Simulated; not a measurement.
One change: `COC(=O)CC#N` becomes `C/C=C/C(=O)OC`.

PBE0-D4/def2-TZVP geometries, multiplicity 1. Each molecule was computed in one conformer, which needn't be the lowest.

| property | `COC(=O)CC#N` |
| --- | --- |
| size of the dipole moment (B3LYP/def2-TZVPP) / D | 2.39 |
| LUMO energy (PBE/def2-TZVPP) / eV | -1.48 |
| HOMO–LUMO gap (PBE/def2-TZVPP) / eV | 5.53 |
| LUMO energy (ωB97M-V/def2-TZVPP) / eV | 1.90 |
| HOMO–LUMO gap (B3LYP/def2-TZVPP) / eV | 7.74 |
| HOMO–LUMO gap (ωB97M-V/def2-TZVPP) / eV | 12.95 |

Problem. Give the same properties after the change, and the shifts. (Estimate.)

Solution. The calculation gave: 
```tsv
property	`C/C=C/C(=O)OC`	shift
size of the dipole moment (B3LYP/def2-TZVPP) / D	1.77	-0.62
LUMO energy (PBE/def2-TZVPP) / eV	-2.02	-0.54
HOMO–LUMO gap (PBE/def2-TZVPP) / eV	4.21	-1.32
LUMO energy (ωB97M-V/def2-TZVPP) / eV	1.09	-0.81
HOMO–LUMO gap (B3LYP/def2-TZVPP) / eV	6.26	-1.48
HOMO–LUMO gap (ωB97M-V/def2-TZVPP) / eV	11.07	-1.88
```

With PBE0 the HOMO rises by 0.88 eV and the LUMO falls by 0.70 eV, so the gap narrows by about 1.58 eV. PBE moves the HOMO by 0.78 eV and ωB97M-V by 1.07 eV. Dipoles are sizes alone; their direction can turn.

B3LYP here is the variant with VWN-RPA as its local correlation; programs differ in this.

Positive LUMOs are unbound, so they and the gaps depend on the basis.

Wall-clock times of runs on species here (12 to 15 atoms): PBE0-D4/def2-TZVPP single point (2 runs), 5.5 to 11 s each; PBE0-D4/def2-TZVP vibrational analysis (2 runs), 2.5 to 4.3 min each. They ran on one NVIDIA H100 GPU, with 2 threads of AMD EPYC 7R13. The hosts and some GPUs were shared, so the times are rough. The program was a development build.
